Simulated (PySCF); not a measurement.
This PySCF input asks for the NMR shieldings of `InChI=1S/Ge2H8NP/c3-1-2-4/h1-4H2`; the geometry comes from GFN2-xTB.

```python
import basis_set_exchange as bse
import numpy as np
from pyscf import gto, dft
from pyscf.prop import nmr

atoms = """
N     2.539349   -0.491795    0.451275
Ge    1.117406    0.218038   -0.426142
Ge   -1.076265   -0.252581    0.520232
P    -3.019394    0.531943   -0.421225
H     2.669281   -0.169676    1.401541
H     2.583318   -1.502305    0.465029
H     1.263721   -0.292869   -1.841136
H     1.418842    1.698245   -0.472827
H    -1.244613   -1.758888    0.686580
H    -1.084813    0.173534    1.983796
H    -2.481518    1.782462   -0.689484
H    -2.684116    0.063206   -1.683666
"""
names = dict.fromkeys(["N", "Ge", "P", "H"], "pcSseg-1")
basis = {el: gto.basis.parse(bse.get_basis(n, elements=[el], fmt="nwchem")) for el, n in names.items()}
mol = gto.M(atom=atoms, basis=basis, charge=0, verbose=0)
mf = dft.RKS(mol, xc="PBE0")
mf.grids.level = 2
mf.grids.alignment = dft.numint.BLKSIZE   # the property module wants whole blocks of grid points
mf.conv_tol = 1e-9
mf.kernel()

calc = nmr.RKS(mf)   # GIAO
C = mf.mo_coeff
Co = C[:, mf.mo_occ > 0]
resp = mf.gen_response(singlet=True, hermi=2)
def vind(x):   # induced exchange potential for any number of trial vectors
    d = np.einsum("pi,xij,qj->xpq", C, 2 * x.reshape(-1, C.shape[1], Co.shape[1]), Co, optimize=True)
    return np.einsum("xpq,pi,qj->xij", resp(d - d.transpose(0, 2, 1)), C, Co, optimize=True).ravel()
mo1, _ = nmr.rhf.solve_mo1(calc, with_cphf=vind)
sigma = calc.kernel(mo1)
for i, s in enumerate(sigma):   # ppm
    print("%2d %-2s %9.2f" % (i, mol.atom_pure_symbol(i), np.trace(s) / 3))
```

Q: Give the expected output.

A: 
```
 0 N     265.68
 1 Ge   1441.16
 2 Ge   1614.19
 3 P     630.91
 4 H      32.00
 5 H      32.00
 6 H      26.94
 7 H      26.94
 8 H      27.97
 9 H      27.98
10 H      30.64
11 H      30.64
```

These numbers come from an equivalent density-fitted implementation of the same equations, which agrees with the script to about 0.01 ppm for H and up to a few tenths of a ppm for heavy atoms, so last digits may differ.

Relativistic effects, spin–orbit coupling among them, are left out; they matter for Ge and for the light atoms bonded to it.

Size and cost of the density-fitted run: 163 basis functions, 24 s wall time on 1 thread of an Arm Neoverse V1, shared host; peak memory 0.85 GiB.
